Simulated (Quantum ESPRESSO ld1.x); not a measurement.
ld1.x (Quantum ESPRESSO 7.5) input

```
 &input
    atom='Gd',
    iswitch=1,
    rel=1,
    lsd=1,
    dft='PW',
    config='[Kr] 4d5',
    verbosity='high',
    prefix='ld1',
    max_out_wfc=37,
    file_charge='ld1.rho',
 /
```

Command: `OMP_NUM_THREADS=1 ld1.x < ld1.in > ld1.out`

It prints:

```
     Program LD1 v.7.5 starts

     --------------------------- All-electron run ----------------------------

     scalar relativistic calculation

     atomic number is 64.00
     dft =PW   lsd =1 sic =0 latt =0  beta=0.20 tr2=1.0E-14
     Exchange-correlation= PW
                           (   1   4   0   0   0   0   0)
     mesh =2097 r(mesh) = 100.39545 a.u. xmin = -8.00 dx = 0.00800
     1 Ry =  13.60569312 eV, c = 137.03599908

     n l     nl                  e(Ry)          e(Ha)          e(eV)
     1 0     1S 1( 1.00)   -3729.682200506   -1864.841100253 -50744.9114664
     2 0     2S 1( 1.00)    -658.285263002    -329.142631501  -8956.4272758
     2 1     2P 1( 3.00)    -591.608793900    -295.804396950  -8049.2476987
     3 0     3S 1( 1.00)    -184.287693635     -92.143846817  -2507.3618059
     3 1     3P 1( 3.00)    -163.636790418     -81.818395209  -2226.3919541
     4 0     4S 1( 1.00)     -72.430554741     -36.215277370   -985.4679005
     4 1     4P 1( 3.00)     -65.099449671     -32.549724835   -885.7231347
     3 2     3D 1( 5.00)    -136.555863193     -68.277931596  -1857.9371687
     4 2     4D 1( 5.00)     -55.086776020     -27.543388010   -749.4937697
     1 0     1S 2( 1.00)   -3729.671246626   -1864.835623313 -50744.7624312
     2 0     2S 2( 1.00)    -658.011042593    -329.005521297  -8952.6963171
     2 1     2P 2( 3.00)    -591.382995681    -295.691497840  -8046.1755574
     3 0     3S 2( 1.00)    -184.099461069     -92.049730534  -2504.8007714
     3 1     3P 2( 3.00)    -163.437433675     -81.718716837  -2223.6795674
     4 0     4S 2( 1.00)     -71.729058299     -35.864529150   -975.9235552
     4 1     4P 2( 3.00)     -64.406470884     -32.203235442   -876.2946780
     3 2     3D 2( 5.00)    -136.302419140     -68.151209570  -1854.4888867
     4 2     4D 2( 0.00)     -54.401598600     -27.200799300   -740.1714560

     final scf error:  8.7E-15 reached in  21 iterations

     Etot =  -22071.420748 Ry,  -11035.710374 Ha, -300296.977482 eV
     Total magnetization:    5.00 Bohr mag.

     Ekin =   23732.287159 Ry,   11866.143580 Ha,  322894.216197 eV
     Encl =  -51739.178432 Ry,  -25869.589216 Ha, -703947.384179 eV
     Eh   =    6365.950114 Ry,    3182.975057 Ha,   86613.163689 eV
     Exc  =    -430.479589 Ry,    -215.239795 Ha,   -5856.973189 eV

     normalization and overlap integrals

     s(1S/1S) =  1.000000  <r> =   0.0219  <r2> =    0.0007  r(max) =   0.0140
     s(1S/2S) = -0.022908
     s(1S/3S) = -0.009968
     s(1S/4S) = -0.005166
     s(2S/2S) =  1.000000  <r> =   0.0933  <r2> =    0.0103  r(max) =   0.0793
     s(2S/3S) = -0.006260
     s(2S/4S) = -0.003099
     s(2P/2P) =  1.000000  <r> =   0.0824  <r2> =    0.0083  r(max) =   0.0639
     s(2P/3P) = -0.005046
     s(2P/4P) = -0.002414
     s(3S/3S) =  1.000000  <r> =   0.2436  <r2> =    0.0678  r(max) =   0.2243
     s(3S/4S) = -0.002191
     s(3P/3P) =  1.000000  <r> =   0.2418  <r2> =    0.0677  r(max) =   0.2190
     s(3P/4P) = -0.001911
     s(4S/4S) =  1.000000  <r> =   0.5194  <r2> =    0.3031  r(max) =   0.4991
     s(4P/4P) =  1.000000  <r> =   0.5377  <r2> =    0.3267  r(max) =   0.5154
     s(3D/3D) =  1.000000  <r> =   0.2195  <r2> =    0.0565  r(max) =   0.1793
     s(3D/4D) = -0.001442
     s(4D/4D) =  1.000000  <r> =   0.5506  <r2> =    0.3465  r(max) =   0.5195
     s(1S/1S) =  1.000000  <r> =   0.0219  <r2> =    0.0007  r(max) =   0.0140
     s(1S/2S) = -0.022911
     s(1S/3S) = -0.009971
     s(1S/4S) = -0.005163
     s(2S/2S) =  1.000000  <r> =   0.0933  <r2> =    0.0103  r(max) =   0.0793
     s(2S/3S) = -0.006263
     s(2S/4S) = -0.003097
     s(2P/2P) =  1.000000  <r> =   0.0824  <r2> =    0.0083  r(max) =   0.0639
     s(2P/3P) = -0.005049
     s(2P/4P) = -0.002410
     s(3S/3S) =  1.000000  <r> =   0.2434  <r2> =    0.0676  r(max) =   0.2243
     s(3S/4S) = -0.002190
     s(3P/3P) =  1.000000  <r> =   0.2416  <r2> =    0.0676  r(max) =   0.2190
     s(3P/4P) = -0.001909
     s(4S/4S) =  1.000000  <r> =   0.5197  <r2> =    0.3035  r(max) =   0.4991
     s(4P/4P) =  1.000000  <r> =   0.5383  <r2> =    0.3276  r(max) =   0.5154
     s(3D/3D) =  1.000000  <r> =   0.2194  <r2> =    0.0564  r(max) =   0.1793
     s(3D/4D) = -0.001439
     s(4D/4D) =  1.000000  <r> =   0.5517  <r2> =    0.3481  r(max) =   0.5195

     ------------------------ End of All-electron run ------------------------
```

Run on one thread of a shared host, so times are rough (Intel(R) Xeon(R) Processor @ 2.60GHz): 0.37 s of CPU time, 1.6 s wall, 21 iterations on 2097 mesh points.
